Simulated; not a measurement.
## Molecular dynamics of H2CO2

Input:

```yaml
accuracy: low
crystal:
  lattice:
    - [6.9809, 0.0, 0.0]
    - [0.0, 6.9809, 0.0]
    - [0.0, 0.0, 6.9809]
  atoms:
    - { symbol: O, position: [0.43192077, 0.62804226, 0.9027485] }
    - { symbol: C, position: [0.29579573, 0.60876259, 1.03174479] }
    - { symbol: O, position: [0.14253527, 0.52368268, 1.00604556] }
    - { symbol: H, position: [0.39893853, 0.55893459, 0.77983062] }
    - { symbol: H, position: [0.33539372, 0.6658268, 1.17326532] }
    - { symbol: O, position: [0.39905026, 0.16473274, 0.03254282] }
    - { symbol: C, position: [0.22663224, 0.09887366, 0.08469949] }
    - { symbol: O, position: [0.16033384, -0.06015726, 0.05583306] }
    - { symbol: H, position: [0.48106042, 0.06951362, -0.03559181] }
    - { symbol: H, position: [0.14577737, 0.21426085, 0.15697158] }
    - { symbol: O, position: [0.71609237, 0.83384062, 0.29937285] }
    - { symbol: C, position: [0.57015378, 0.94326306, 0.35430329] }
    - { symbol: O, position: [0.42966924, 0.88693889, 0.44284469] }
    - { symbol: H, position: [0.68685256, 0.69822004, 0.33692013] }
    - { symbol: H, position: [0.59448121, 1.09419606, 0.31135467] }
    - { symbol: O, position: [0.66191847, 0.45873428, 0.35687429] }
    - { symbol: C, position: [0.83567841, 0.37549137, 0.34316719] }
    - { symbol: O, position: [0.88517157, 0.23030768, 0.42446284] }
    - { symbol: H, position: [0.57033558, 0.40226788, 0.45439797] }
    - { symbol: H, position: [0.92583252, 0.45543508, 0.23938318] }
    - { symbol: O, position: [0.9235639, 0.85946043, 0.68941239] }
    - { symbol: C, position: [0.79027116, 0.87478489, 0.82453806] }
    - { symbol: O, position: [0.68365908, 1.01235604, 0.84121431] }
    - { symbol: H, position: [0.9224224, 0.97975066, 0.61335098] }
    - { symbol: H, position: [0.78274146, 0.74223499, 0.91443086] }
    - { symbol: O, position: [0.11618859, 0.2797781, 0.73524845] }
    - { symbol: C, position: [0.25878487, 0.2742374, 0.61613887] }
    - { symbol: O, position: [0.38188222, 0.40362806, 0.59914345] }
    - { symbol: H, position: [0.12557828, 0.39433025, 0.82972783] }
    - { symbol: H, position: [0.26607517, 0.14123485, 0.53036475] }
basis:
  ecutwfc: 420.0
kpoints:
  mp_grid: { grid: [1, 1, 1] }
hamiltonian:
  xc: pbe
scf:
  occupations: { method: fermi_dirac, width: 0.05 }
  lower_state_search: "off"
md:
  timestep: 0.75
  n_steps: 260
  ensemble: nvt_langevin
  temperature: 1500.0
  initial_velocities: maxwell_boltzmann
  seed: 62471
  friction: 0.02
```

Run as:

```bash
$ dft run input.yaml --threads 1 --pin off --max-ram 3072MiB --backend cpu --events-out ev --progress --plain --runs-dir out
```

It starts from a partly relaxed structure (largest force component 0.54 eV/Å).

Output, in part (step lines):

```
md step     0: t =     0.00 fs  T =  1450.0 K  F+E_penalty+E_count = -8501.50097054 eV  E_kin = 5.622810 eV  (10 SCF iters)
md step     1: t =     0.75 fs  T =  1409.9 K  F+E_penalty+E_count = -8501.10199876 eV  E_kin = 5.467397 eV  (10 SCF iters)
md step     2: t =     1.50 fs  T =  1261.8 K  F+E_penalty+E_count = -8500.32075007 eV  E_kin = 4.893023 eV  (10 SCF iters)
md step     3: t =     2.25 fs  T =  1063.6 K  F+E_penalty+E_count = -8499.59701257 eV  E_kin = 4.124488 eV  (10 SCF iters)
md step     4: t =     3.00 fs  T =   974.9 K  F+E_penalty+E_count = -8499.23798856 eV  E_kin = 3.780625 eV  (9 SCF iters)
md step     5: t =     3.75 fs  T =  1025.7 K  F+E_penalty+E_count = -8499.19049363 eV  E_kin = 3.977528 eV  (8 SCF iters)
md step     6: t =     4.50 fs  T =  1082.8 K  F+E_penalty+E_count = -8499.24324228 eV  E_kin = 4.198710 eV  (10 SCF iters)
md step     7: t =     5.25 fs  T =  1076.9 K  F+E_penalty+E_count = -8499.30727663 eV  E_kin = 4.175838 eV  (9 SCF iters)
[... lines left out ...]
md step   260: t =   195.00 fs  T =  1506.6 K  F+E_penalty+E_count = -8497.01263726 eV  E_kin = 5.842183 eV  (10 SCF iters)
```

The steps, from the saved trajectory:

```json
{"time (fs)": "0.0", "T (K)": "1450", "potential energy less start (eV)": "0.000"}
{"time (fs)": "6.0", "T (K)": "1066", "potential energy less start (eV)": "2.190"}
{"time (fs)": "12.0", "T (K)": "1077", "potential energy less start (eV)": "2.483"}
{"time (fs)": "18.0", "T (K)": "1140", "potential energy less start (eV)": "2.583"}
{"time (fs)": "24.0", "T (K)": "1164", "potential energy less start (eV)": "3.076"}
{"time (fs)": "30.0", "T (K)": "1217", "potential energy less start (eV)": "3.913"}
{"time (fs)": "36.0", "T (K)": "1222", "potential energy less start (eV)": "4.022"}
{"time (fs)": "42.0", "T (K)": "978", "potential energy less start (eV)": "4.201"}
{"time (fs)": "48.0", "T (K)": "1006", "potential energy less start (eV)": "4.595"}
{"time (fs)": "54.0", "T (K)": "1178", "potential energy less start (eV)": "4.195"}
{"time (fs)": "60.0", "T (K)": "1217", "potential energy less start (eV)": "4.964"}
{"time (fs)": "66.0", "T (K)": "1478", "potential energy less start (eV)": "4.224"}
{"time (fs)": "72.0", "T (K)": "1374", "potential energy less start (eV)": "4.500"}
{"time (fs)": "78.0", "T (K)": "1536", "potential energy less start (eV)": "4.014"}
{"time (fs)": "84.0", "T (K)": "1618", "potential energy less start (eV)": "4.817"}
{"time (fs)": "90.0", "T (K)": "1481", "potential energy less start (eV)": "6.002"}
{"time (fs)": "96.0", "T (K)": "1758", "potential energy less start (eV)": "5.354"}
{"time (fs)": "102.0", "T (K)": "1661", "potential energy less start (eV)": "5.535"}
{"time (fs)": "108.0", "T (K)": "1585", "potential energy less start (eV)": "5.482"}
{"time (fs)": "114.0", "T (K)": "1634", "potential energy less start (eV)": "5.149"}
{"time (fs)": "120.0", "T (K)": "1439", "potential energy less start (eV)": "6.393"}
{"time (fs)": "126.0", "T (K)": "1422", "potential energy less start (eV)": "6.408"}
{"time (fs)": "132.0", "T (K)": "1615", "potential energy less start (eV)": "5.731"}
{"time (fs)": "138.0", "T (K)": "1569", "potential energy less start (eV)": "5.883"}
{"time (fs)": "144.0", "T (K)": "1601", "potential energy less start (eV)": "5.914"}
{"time (fs)": "150.0", "T (K)": "1326", "potential energy less start (eV)": "6.888"}
{"time (fs)": "156.0", "T (K)": "1382", "potential energy less start (eV)": "5.805"}
{"time (fs)": "162.0", "T (K)": "1224", "potential energy less start (eV)": "6.654"}
{"time (fs)": "168.0", "T (K)": "1426", "potential energy less start (eV)": "6.559"}
{"time (fs)": "174.0", "T (K)": "1417", "potential energy less start (eV)": "6.372"}
{"time (fs)": "180.0", "T (K)": "1275", "potential energy less start (eV)": "6.132"}
{"time (fs)": "186.0", "T (K)": "1241", "potential energy less start (eV)": "6.196"}
{"time (fs)": "192.0", "T (K)": "1192", "potential energy less start (eV)": "6.070"}
```

All steps were run. A run of 0.2 ps of so small a system gives no equilibrium averages. Limits of this set-up: coarse k mesh, low accuracy level.

Mean squared displacements from the first frame to the last, about the centre of mass: O 0.75 Å², C 0.66 Å², H 1.75 Å².

Last frame:

```xyz
30
Lattice="6.9809 0.0000 0.0000 0.0000 6.9809 0.0000 0.0000 0.0000 6.9809" Properties=species:S:1:pos:R:3
O 2.434 2.916 7.350
C 1.097 3.228 7.201
O 0.420 3.030 6.239
H 2.735 3.638 8.053
H 0.634 3.553 8.003
O 2.864 0.218 0.159
C 1.844 -0.266 0.717
O 1.370 -1.382 0.570
H 3.604 -0.004 -0.517
H 1.217 0.633 1.070
O 5.426 5.887 1.968
C 4.292 6.487 2.510
O 3.401 5.793 2.716
H 5.569 5.026 2.334
H 4.332 7.648 2.388
O 5.361 3.371 2.895
C 6.407 2.690 2.595
O 6.356 1.623 2.010
H 4.231 3.002 2.753
H 7.317 3.172 3.176
O 6.718 5.653 4.721
C 6.001 6.251 5.673
O 5.101 7.018 5.359
H 6.351 6.118 3.917
H 6.489 5.891 6.628
O 1.603 1.560 4.402
C 2.531 1.976 3.567
O 2.870 3.186 3.354
H 1.549 2.179 5.079
H 2.828 1.177 2.883
```

The run took 13 min on 1 thread of Intel(R) Xeon(R) Processor @ 2.70GHz, with other jobs on the host, peak memory 0.43 GiB.
